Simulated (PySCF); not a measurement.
Unrelated species, one level of theory. Level of theory: TDDFT PBE0/def2-SVPD, vertical, gas phase, core orbitals frozen in the response (PySCF). Geometries: PBE0-D3(BJ)/def2-SVP; one conformer of each isolated species. Triplets are in the Tamm–Dancoff approximation. Relativistic effects are left out although some hold elements past zinc.

Task: Rank by computed lowest singlet excitation energy, lowest first.
A. `CC(F)=[Se]`
B. `[NH3]->[Cu][SH]`
C. `[NH3]->[Cu][c]1ccccc1`
D. `C#CC#CCCC=C`
E. `C=C[Si@@H](NC=O)C(C)C`
F. `CC1(C)CCCS1(=O)=O`
G. `C1COCO1`
H. `CCCN(C)C`

Result: A (2.67 eV), B (3.55 eV), C (3.99 eV), D (4.66 eV), E (5.53 eV), H (5.76 eV), G (6.95 eV), F (7.21 eV).

| SMILES | S1 (eV) | α (au) | gap (eV) | f (S1) | T1 (eV) | S1 mainly |
| --- | --- | --- | --- | --- | --- | --- |
| CC(F)=[Se] | 2.67 | 55.8 | 4.36 | 0.000 | 2.25 | H→L (100%) |
| [NH3]->[Cu][SH] | 3.55 | 61.0 | 4.53 | 0.010 | 3.43 | H→L (97%) |
| [NH3]->[Cu][c]1ccccc1 | 3.99 | 109.2 | 4.88 | 0.109 | 3.50 | H→L (98%) |
| C#CC#CCCC=C | 4.66 | 105.3 | 6.53 | 0.000 | – | H-1→L (49%) |
| C=C[Si@@H](NC=O)C(C)C | 5.53 | 109.8 | 6.88 | 0.001 | 4.05 | H→L+1 (72%) |
| CCCN(C)C | 5.76 | 74.6 | 6.85 | 0.026 | 5.57 | H→L (92%) |
| C1COCO1 | 6.95 | 43.6 | 8.15 | 0.032 | 6.78 | H→L (96%) |
| CC1(C)CCCS1(=O)=O | 7.21 | 94.5 | 8.19 | 0.002 | 7.01 | H→L (98%) |

H and L stand for HOMO and LUMO; a dash means that no computed state gives the value.

- `CC(F)=[Se]`: Löwdin shares by element: HOMO selenium 79%, carbon 12% or more; LUMO carbon 45%, selenium 40%, fluorine 10%.
- `[NH3]->[Cu][SH]`: for S1 the Löwdin share of copper is 16% in HOMO and 47% in LUMO.
- `[NH3]->[Cu][c]1ccccc1`: for S1 the Löwdin share of copper is 48% in HOMO and 50% in LUMO.
- `C#CC#CCCC=C`: Löwdin shares by element: HOMO (one of a set within 0.03 eV) carbon 83% or more (atoms not listed hold the other 17%); LUMO carbon 78% or more (atoms not listed hold the other 22%).
- `C=C[Si@@H](NC=O)C(C)C`: Löwdin shares by element: HOMO oxygen 49%, carbon 30% or more (atoms not listed hold the other 20%); LUMO carbon 64% or more, silicon 10%, hydrogen 5% or more (atoms not listed hold the other 21%).
- `CCCN(C)C`: Löwdin shares by element: HOMO nitrogen 56%, carbon 23% or more (atoms not listed hold the other 20%); LUMO carbon 41% or more (atoms not listed hold the other 59%).
- `C1COCO1`: Löwdin shares by element: HOMO oxygen 56%, carbon 13% or more, hydrogen 8% or more (atoms not listed hold the other 22%); LUMO carbon 47%, hydrogen 9% or more (atoms not listed hold the other 44%).
- `CC1(C)CCCS1(=O)=O`: Löwdin shares by element: HOMO oxygen 45%, carbon 14% or more, sulfur 12% (atoms not listed hold the other 28%); LUMO carbon 21% or more, sulfur 9%, hydrogen 8% or more (atoms not listed hold the other 62%).

Timing: 8 timed runs behind this (TDDFT PBE0/def2-SVPD; inputs of 7 to 22 atoms) took 15 s to 17 min of wall time each (median 59 s), on one thread of Intel Xeon 6975P-C (where recorded). Some hosts were shared, so the times are rough.
